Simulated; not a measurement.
```yaml
crystal:
  periodic: [false, false, false]
  atoms:
    - {symbol: C, position_ang: [-1.351997, 1.628684, 0.168625]}
    - {symbol: Si, position_ang: [0.362797, 1.075323, -0.385215]}
    - {symbol: Zn, position_ang: [0.784069, -1.214489, -0.043390]}
    - {symbol: N, position_ang: [1.198268, -2.977139, 0.173333]}
    - {symbol: H, position_ang: [-2.130897, 1.090473, -0.375797]}
    - {symbol: H, position_ang: [-1.497239, 1.441689, 1.234767]}
    - {symbol: H, position_ang: [-1.488122, 2.697495, -0.011084]}
    - {symbol: H, position_ang: [1.384261, 1.888890, 0.341376]}
    - {symbol: H, position_ang: [0.530102, 1.413326, -1.831005]}
    - {symbol: H, position_ang: [1.494575, -3.344062, 1.064765]}
    - {symbol: H, position_ang: [0.714183, -3.700191, -0.336366]}
basis:
  gaussian: {orbitals: def2-SVPD, final_grid: {core_spheres: 1, valence_spheres: 1, degree: 3}}
hamiltonian: {xc: {name: wB97M-V}}
```

```sh
$ dft run in.yaml --threads 4 --pin off --events-out ev --progress --plain --max-ram 10444MiB
```

It prints (some lines left out):

```
Functional definition: wB97M-V
1420 factors; their error is unknown
517 factors; integrals over basis functions are off by at most 9.2e-6 eV
mean field evaluation 1: about -58915.6258 eV, gradient 6.1e1 eV
mean field evaluation 2: about -58913.4149 eV, gradient 7.0e1 eV
mean field evaluation 4: about -58923.2856 eV, gradient 2.5e0 eV
mean field -59053.92492141 eV, -2170.1917126737 hartree, gradient 2.3e-5 eV, S^2 0.000000; 2 other end points of the search recorded, 0 dependent functions left out
reference -59053.92521272 eV, -2170.1917233791 hartree; 32, 32 occupied and 122, 122 virtual orbitals, 1420 factors
Total energy: -59053.92521272 eV, -2170.1917233791 hartree
```

(1) What is wrong with this run?

## Answers

(1) The integration grid is far too coarse. Self-consistency was reached. The result belongs to that input, not to the molecule as meant.
